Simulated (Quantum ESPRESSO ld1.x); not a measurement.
Problem. The californium ion Cf31+, 67 electrons, occupied as [Kr] 4d10 4f14 5s2 5p5 (the NIST ground configuration). Calculated with ld1.x of Quantum ESPRESSO 7.5: scalar-relativistic Kohn-Sham, revPBE, spin-unpolarised, spherical densities, point nucleus. Some entries of the table are withheld. Estimate them.

orbital,occ.,eigenvalue (hartree),<r> (bohr)
1s,2,(1),0.01236
2s,2,-990.472,0.05188
2p,6,(2),(3)
3s,2,(4),(5)
3p,6,-229.597,0.1398
3d,10,-190.965,0.1276
4s,2,-97.1558,0.2868
4p,6,-80.7697,0.3110
4d,10,-65.9537,0.3198
4f,14,-50.9023,0.3071
5s,2,-44.5504,0.5537
5p,5,-38.6469,0.6057

Solution. 
(1) 1s eigenvalue (hartree): -5025.93
(2) 2p eigenvalue (hartree): -807.974
(3) 2p <r> (bohr): 0.04935
(4) 3s eigenvalue (hartree): -279.501
(5) 3s <r> (bohr): 0.1340

Timing: the calculation behind this took 0.79 s of wall time on one thread of Intel Xeon at 2.6 GHz. The host was shared with other jobs, which can slow a run.
